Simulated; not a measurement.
`C[O][Sn]([F])([F])[O]C` + `F[Si](Cl)(Cl)[GeH3]` → `C[O][Sn]([F])([F])[GeH3]` + `CO[Si](F)(Cl)Cl`  (redistribution)

Isolated molecules relaxed with PBE0-D4/def2-TZVP; ΔE leaves out vibrations. CBS: MP2 limit from def2 TZ/QZ plus the TZ coupled-cluster correction, frozen cores. Elements past krypton have def2 core potentials. For Ge, Sn outer-core shells are correlated without core-valence functions, which leaves a few kJ/mol of doubt a bond. Scalar relativity is left out up to krypton. Each species was taken in one conformer, which may not be the lowest.

```json
{"species": "`C[O][Sn]([F])([F])[O]C`", "CCSD(T)/CBS(def2) energy (Eh)": "-643.74560"}
{"species": "`F[Si](Cl)(Cl)[GeH3]`", "CCSD(T)/CBS(def2) energy (Eh)": "-3386.51611"}
{"species": "`C[O][Sn]([F])([F])[GeH3]`", "CCSD(T)/CBS(def2) energy (Eh)": "-2606.64402"}
{"species": "`CO[Si](F)(Cl)Cl`", "CCSD(T)/CBS(def2) energy (Eh)": "-1423.67729"}
```

(1) Work out ΔE.

(2) What do rigid-rotor, harmonic-oscillator terms from PBE0-D4/def2-TZVP frequencies (298.15 K, 1 bar) make of the CCSD(T)/CBS value? (An estimate is asked.)

Largest T1 diagnostic among the species: 0.015.

## Answers

(1) ΔE = (-2606.64402) + (-1423.67729) − (-643.74560) − (-3386.51611) = -0.05960 Eh = -156.5 kJ/mol.

(2) The calculation gave: ΔZPE = +2.8 kJ/mol, ΔH = -154.0 kJ/mol, ΔS = 2 J/(mol·K), ΔG = -154.6 kJ/mol. Modes under 50 cm⁻¹ make the entropy rough.

From r2SCAN to r2SCAN0 (25 % exact exchange), in def2-TZVPP and without D4, ΔE moves by −8.4 kJ/mol. In def2-TZVPP, CCSD(T) changes the Hartree–Fock value by +17.2 kJ/mol (the triples alone add +4.7 kJ/mol) and MP2 changes it by +11.5 kJ/mol. Leaving LDA and LC-ωPBE aside and taking each functional with its dispersion term where it has one, the values, not all of them listed here, spread over 27.1 kJ/mol, from BHLYP-D4 to revPBE-D4. LDA lies −15.7 kJ/mol from PBE without D4.

Wall-clock times of runs on species here (8 to 13 atoms): PBE-D4/def2-TZVPP single point (4 runs), 1.5 to 6 s each on 2 to 4 threads, plus one NVIDIA H100 GPU for 2 of the runs; PBE0-D4/def2-TZVP vibrational analysis (4 runs), 1.7 to 2.6 min each on 2 to 4 threads, plus one NVIDIA H100 GPU for 2 of the runs. They ran on AMD EPYC 7R13 or Arm Neoverse V2 (where recorded). Some hosts and some GPUs were shared, so the times are rough. The program was a development build.
